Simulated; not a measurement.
A nudged elastic band was laid between two geometries of CH5B2Cl (9 atoms, charge 0, multiplicity 1).

Method: RKS B3LYP-D4/def2-SVP.

```json
{"movable images": "9", "climbing image": "yes", "spring": "5.0 eV/Å²", "optimiser": "quadratic models (default)", "start path": "IDPP", "force threshold": "0.2 eV/Å", "iteration limit": "60", "end points": "relaxed"}
```

First end point:

```xyz
9
Properties=species:S:1:pos:R:3
B -0.416 1.439 -0.653
B -0.083 -0.177 -0.395
C 0.360 -0.939 0.896
Cl -0.231 -1.088 -1.932
H -1.544 1.871 -0.589
H 0.444 2.225 -0.979
H 0.041 -1.993 0.910
H 1.469 -0.942 0.896
H 0.048 -0.443 1.829
```

Last end point:

```xyz
9
Properties=species:S:1:pos:R:3
B -0.399 1.442 -0.659
B -0.090 -0.177 -0.390
C 0.353 -0.940 0.899
Cl -0.266 -1.092 -1.922
H 0.473 2.210 -0.997
H -1.520 1.892 -0.594
H 0.040 -1.997 0.910
H 1.461 -0.937 0.902
H 0.037 -0.449 1.833
```

(1) What changes between the two ends?

(2) Give the energies along the band, and the barrier.

(3) What is the geometry of the highest image?

Results:

(1) No bond is made or broken. The dihedral H5–B1–B2–Cl4 goes from 88 to -88°. The two ends are copies of one structure, up to a mirror image or an exchange of like atoms.

(2) It converged. The highest image is number 5 of 0 to 10, 8.1 kcal/mol above the ends, which have the same energy within 2 meV. The threshold of 0.2 eV/Å is loose, so the images may lie well off the minimum-energy path. The order of the stationary point at the top wasn't checked.

```
image  path coordinate (Å)  energy (kcal/mol)  dihedral H5–B1–B2–Cl4 (°)
    0                 0.00                0.0                         88
    1                 0.44                0.6                         75
    2                 0.89                2.6                         57
    3                 1.33                5.2                         38
    4                 1.77                7.4                         18
    5                 2.22                8.1                         -4
    6                 2.67                7.1                        -24
    7                 3.12                4.6                        -44
    8                 3.57                1.9                        -63
    9                 4.03                0.2                        -81
   10                 4.48                0.0                        -88
```

(3) 
```xyz
9
Properties=species:S:1:pos:R:3
B -0.514 1.445 -0.593
B -0.303 -0.267 -0.367
C 0.590 -0.895 0.750
Cl -1.138 -1.361 -1.487
H -1.146 1.912 -1.508
H -0.006 2.230 0.175
H 0.351 -1.939 1.005
H 1.626 -0.895 0.348
H 0.628 -0.277 1.661
```

Time of the run: 2.4 min on 1 thread of Arm Neoverse V2 (shared host), peak memory 0.16 GiB.
